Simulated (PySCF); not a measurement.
Results of a calculation; reference values are marked as such.
## Si2AsH6O3

The system: Si2AsH6O3, a small molecule; neutral, doublet. The structure, one conformer, was relaxed in the gas phase by PBE0-D3(BJ)/def2-SVP. No frequency run checks that it is a minimum.

SMILES: O=[As](O[SiH3])O[SiH3]

| atom | x (Å) | y (Å) | z (Å) |
| --- | --- | --- | --- |
| As1 | -0.019 | 1.067 | 0.809 |
| O2 | 0.018 | 1.665 | -0.737 |
| O3 | -1.364 | -0.050 | 0.987 |
| Si4 | -2.628 | -0.279 | -0.115 |
| O5 | 1.311 | -0.056 | 1.047 |
| Si6 | 2.638 | -0.269 | 0.019 |
| H7 | -2.095 | -0.831 | -1.393 |
| H8 | -3.547 | -1.252 | 0.534 |
| H9 | -3.337 | 1.007 | -0.370 |
| H10 | 2.188 | -0.847 | -1.279 |
| H11 | 3.542 | -1.214 | 0.728 |
| H12 | 3.332 | 1.029 | -0.214 |

EPR values by unrestricted B3LYP, IGLO-III on O Si, def2-TZVP-core on As, pcH-1 on H (-core: s and p functions uncontracted, three tight s functions added).

Q: Predict g and the largest hyperfine couplings. Where does the spin sit?

A: g = 1.9924, 2.0036, 2.0158. The spin sits on O2 (46 %, bonded to 1 As), As1 (35 %, bonded to 3 O) by Mulliken populations.
| atom | isotope | isotropic (MHz) | dipolar, principal values (MHz) |
| --- | --- | --- | --- |
| As1 | 75As | 1460.6 | -113.0, -91.0, 204.0 |
| O2 | 17O | -11.4 | -145.2, 70.8, 74.4 |
| O3 | 17O | -62.6 | -30.5, 15.0, 15.5 |
| O5 | 17O | -62.1 | -30.7, 15.1, 15.6 |
| H10 | 1H | 9.4 | -1.7, -0.6, 2.3 |
| H7 | 1H | 9.0 | -1.7, -0.6, 2.4 |

Q: How do the isotropic couplings move with BHandHLYP?

A: As1 1460.6 to 1293.0 MHz, O2 -11.4 to -20.3 MHz, O3 -62.6 to -62.4 MHz, O5 -62.1 to -62.0 MHz.

Hyperfine couplings lack scalar relativity, which matters from Cu on.

The 2 runs behind this took 9.4 min in all, one thread each of Arm Neoverse V1 on a shared host, launched as `OMP_NUM_THREADS=1 python cluster_run.py task.json out`.
